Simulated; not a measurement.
Someone proposes this structure and relaxes it. SiH5, start shape: trigonal bipyramidal.

```xyz
6

Si     0.0000     0.0000     0.0000
H      0.0000     0.0000     1.3980
H      0.0000     0.0000    -1.3980
H      1.3980     0.0000     0.0000
H     -0.6990     1.2107     0.0000
H     -0.6990    -1.2107     0.0000
```
Charge 0, spin multiplicity 2.

### Question
Where does a relaxation with PBE0-D3(BJ)/def2-TZVP, unrestricted as run take it?

### Answer
After 6 energy evaluations the energy has fallen by 85.3 kJ/mol and the intended bonds are there, in a shape that is trigonal bipyramidal. The end point (D3h): first-order saddle, 423i cm⁻¹. The lowest imaginary mode moves mainly H4, H5, H6. The symmetry of the start probably held the run here.
Pushed off the saddle, the structure relaxes by a further 24.63 kJ/mol and now it ends as a complex of H4Si + H (closest contact H2···H4 3.2 Å), SMILES [H].[SiH4]. No longer counted as bonds: Si1–H2 (1.59 → 3.42 Å). The end point (C3v): minimum of the loosely bound pieces.

Final geometry:
```xyz
6

Si     0.0000     0.0000    -0.4539
H      0.0000     0.0000     2.9687
H      0.0001     0.0000    -1.9388
H      1.4000     0.0000     0.0406
H     -0.7000     1.2124     0.0405
H     -0.7000    -1.2124     0.0405
```

At the end point <S²> = 0.75. At the end point: Which piece holds the spin is not read from the run. At the end point: Distances between the pieces and their soft modes are only loosely converged. Bonds are judged by distance (1.2 times the sum of covalent radii, 1.32 for bridging hydrogen, 1.5 where pieces are held stiffly; atoms across a flat four-ring of two O, N, S or halogen bridges, and doubly bridged s-block atoms, are not joined).
